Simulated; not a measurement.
Values are calculated unless marked as measured or tabulated.
Es11+, 88 electrons, occupied as [Rn] 7s2 (not the ground configuration).

Code: a radial shooting solver on a logarithmic mesh with Libxc functionals. Model: Dirac Kohn-Sham, PBE, spin-unpolarised, spherical densities, finite nucleus; Fermi nuclear charge, rms radius 5.85 fm (estimated from 0.836 A^(1/3) + 0.57 fm).

Energy parts (Ry):
| part | energy |
|---|---|
| total | -67860.1677 |
| kinetic | 86772.6056 |
| electron-nucleus | -177067.8881 |
| Hartree | 23514.1375 |
| exchange-correlation | -1079.0227 |

Orbitals (lengths in bohr, moments of r in powers of bohr):
\begin{tabular}{lrrrr}
orbital & occ. & eigenvalue (Ry) & <1/r> & <r^4> \\ \hline
1s1/2 & 2 & -10203.14 & 140.5 & 1.315e-07 \\
2s1/2 & 2 & -1975.050 & 36.18 & 0.00001714 \\
2p1/2 & 2 & -1912.707 & 36.23 & 9.528e-06 \\
2p3/2 & 4 & -1504.975 & 24.82 & 0.00002061 \\
3s1/2 & 2 & -523.3751 & 13.04 & 0.0006080 \\
3p1/2 & 2 & -494.2599 & 12.97 & 0.0005068 \\
3p3/2 & 4 & -398.5091 & 9.941 & 0.0008863 \\
3d3/2 & 4 & -352.5419 & 9.843 & 0.0005501 \\
3d5/2 & 6 & -334.0090 & 9.283 & 0.0006419 \\
4s1/2 & 2 & -151.7294 & 5.604 & 0.01185 \\
4p1/2 & 2 & -138.1865 & 5.501 & 0.01180 \\
4p3/2 & 4 & -112.2385 & 4.462 & 0.01936 \\
4d3/2 & 4 & -90.80066 & 4.290 & 0.01939 \\
4d5/2 & 6 & -86.16170 & 4.092 & 0.02210 \\
4f5/2 & 6 & -57.97551 & 3.855 & 0.02058 \\
4f7/2 & 8 & -56.68957 & 3.781 & 0.02188 \\
5s1/2 & 2 & -47.71169 & 2.570 & 0.1851 \\
5p1/2 & 2 & -42.07482 & 2.467 & 0.2103 \\
5p3/2 & 4 & -35.12922 & 2.086 & 0.3336 \\
5d3/2 & 4 & -26.68747 & 1.899 & 0.4621 \\
5d5/2 & 6 & -25.58327 & 1.827 & 0.5207 \\
6s1/2 & 2 & -18.19432 & 1.253 & 2.494 \\
6p1/2 & 2 & -16.05911 & 1.178 & 3.124 \\
6p3/2 & 4 & -14.13390 & 1.030 & 4.717 \\
6d3/2 & 0 & -11.08288 & 0.9035 & 7.830 \\
6d5/2 & 0 & -10.79313 & 0.8777 & 8.630 \\
7s1/2 & 2 & -9.16842 & 0.6900 & 23.89 \\
7p1/2 & 0 & -8.28788 & 0.6490 & 30.53 \\
7p3/2 & 0 & -7.58497 & 0.5880 & 42.32 \\
\end{tabular}

The highest occupied level is 7s1/2 at -124.74 eV. The configuration is held as typed, so some empty levels lie below it. Summed over all electrons, <r^2> = 34.98 bohr^2, which gives a Langevin (diamagnetic) susceptibility term of -27.7 x 10^-6 cm^3/mol.

The calculation behind this needed 0.2 s of wall time on one thread (processor not recorded).
